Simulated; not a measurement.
A nudged elastic band was laid between two geometries of BClFGeH4N (9 atoms, charge 0, multiplicity 1).

The calculation used RKS PBE-D4/def2-SVP.

```
movable images  : 7
climbing image  : yes
spring          : 5.0 eV/Å²
optimiser       : quadratic models (default)
start path      : IDPP
force threshold : 0.05 eV/Å
iteration limit : 60
end points      : relaxed
```

First end point:

```xyz
9
Properties=species:S:1:pos:R:3
F -0.541 1.561 2.283
B -0.505 0.571 1.380
Cl -1.433 -0.914 1.732
N 0.232 0.676 0.190
Ge 0.360 -0.636 -1.144
H 0.747 1.548 0.034
H -1.044 -0.919 -1.728
H 0.983 -1.919 -0.548
H 1.290 -0.014 -2.216
```

Last end point:

```xyz
9
Properties=species:S:1:pos:R:3
F -0.637 1.885 1.996
B -0.658 1.109 0.902
Cl -2.054 1.260 -0.202
N 0.371 0.198 0.616
Ge 0.445 -0.936 -0.875
H 1.150 0.145 1.278
H -0.772 -1.891 -0.862
H 1.768 -1.726 -0.700
H 0.475 -0.090 -2.170
```

**Question.** What changes between the two ends?

**Answer.** No bond is made or broken. The dihedral B2–N4–Ge5–H7 goes from 61 to -61°. The two ends are copies of one structure, up to a mirror image or an exchange of like atoms.

**Question.** Give the energies along the band, and the barrier.

**Answer.** The forces met the threshold. The highest image is number 4 of 0 to 8, 0.046 eV above the ends, which have the same energy within 2 meV. A vibrational analysis at the climbing image gives one clearly imaginary mode, 85i cm⁻¹: a first-order saddle point.

```csv
image,path coordinate (Å),energy (eV),dihedral B2–N4–Ge5–H7 (°)
0,0.00,0.000,61
1,0.50,0.008,47
2,0.99,0.026,32
3,1.49,0.041,16
4,1.99,0.046,0
5,2.48,0.041,-16
6,2.97,0.026,-31
7,3.46,0.009,-46
8,3.95,0.000,-61
```

**Question.** What is the geometry of the highest image?

**Answer.** 
```xyz
9
Properties=species:S:1:pos:R:3
F -0.546 1.696 2.170
B -0.708 0.811 1.173
Cl -2.354 0.178 0.908
N 0.389 0.418 0.387
Ge 0.480 -0.777 -1.052
H 1.279 0.858 0.646
H -0.939 -1.326 -1.284
H 1.480 -1.902 -0.679
H 1.008 -0.002 -2.287
```

**Question.** What are the harmonic wavenumbers there?

**Answer.** 85i, 107, 124, 313, 365, 503, 507, 586, 630, 638, 772, 811, 837, 860, 1149, 1214, 1448, 2086, 2088, 2151, 3498 cm⁻¹.

The band took 6 iterations and of the order of 3 core-minutes.

The run took 97 s on 2 threads of Arm Neoverse V1, with other jobs on the host, peak memory 0.16 GiB.
